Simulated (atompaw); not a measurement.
# Logarithmic derivatives: calcium (Ca), PAW (atompaw)

* Element: Ca
* Generator: atompaw 4.2.0.5
* Type: PAW
* Functional: PBE
* Relativity: scalar-relativistic
* Frozen core: [Ar]
* Valence charge: 2
* Reference configuration: 3d0 4s2 4p0
* Partial waves: 4s (bound): rc 2.95 bohr; 4s channel at 2.2 Ry: rc 3.00 bohr; 4p (bound, empty): rc 3.00 bohr; 4p channel at 0.25 Ry: rc 3.00 bohr; 3d (bound, empty): rc 3.00 bohr; 3d channel at 4.4 Ry: rc 3.00 bohr
* Local potential: bessel scheme, radius 2.00 bohr
* Core correction: smooth core density matched at 2.10 bohr
* Augmentation charge: sinc compensation charge, radius 2.20 bohr; PAW radius 3.00 bohr; waves and projectors: custom rrkj gramschmidtortho

The phase is arctan(r·u′/u) with u = r·R(r), unwrapped; energies in Ry, scanned from -2 to 5 Ry. A pole is an energy at which the radial function vanishes at the test radius. The pseudo phase is shifted by a multiple of π to meet the all-electron one at the reference energy, and phase errors are pseudo minus all-electron; the curves can meet again beyond the range given. Levels narrower than the energy grid can be missing from the lists of poles.

**Question.** For each channel, where are the poles, and over which energies does the pseudopotential scatter like the atom?

**Answer.**

```csv
channel,radius (bohr),reference energy (Ry),"poles, all-electron","poles, pseudo",unbroken range about the reference energy with phases within 0.05 rad,phase error 1 Ry above the reference energy (rad)
s,3.02,-0.28,1.72,"1.72, 3.29",below 3.1,-0.002
p,3.02,-0.10,2.47,"-0.86, 2.72",-0.8 to 3.4,+0.006
d,3.02,-0.14,"0.15, 3.62","0.26, 3.78",-0.2 to 0.0,+0.230
```

Note: ghost state, extra bound levels that the all-electron valence spectrum of the same l lacks: p at -11.7 eV. A true bound ghost makes a file unfit for plane-wave use.

Phases in the d channel:

```tsv
E (Ry)	all-electron	pseudo
-2.00	1.336	1.363
-1.76	1.319	1.351
-1.52	1.299	1.335
-1.28	1.272	1.313
-1.04	1.233	1.281
-0.80	1.170	1.228
-0.56	1.043	1.116
-0.32	0.598	0.684
-0.08	-1.091	-1.077
0.16	-1.582	-1.511
0.40	-1.740	-1.629
0.64	-1.851	-1.690
0.88	-1.974	-1.735
1.12	-2.158	-1.775
1.36	-2.517	-1.818
1.60	-3.225	-1.872
1.84	-3.916	-1.951
2.08	-4.256	-2.088
2.32	-4.423	-2.403
2.56	-4.521	-3.269
2.80	-4.585	-4.130
3.04	-4.633	-4.444
3.28	-4.670	-4.580
3.52	-4.701	-4.657
3.76	-4.728	-4.709
4.00	-4.755	-4.747
4.24	-4.780	-4.779
4.48	-4.808	-4.808
4.72	-4.839	-4.834
4.96	-4.876	-4.861
```

Time and hardware: the atompaw run behind this needed 6.8 s on one thread (processor not recorded).
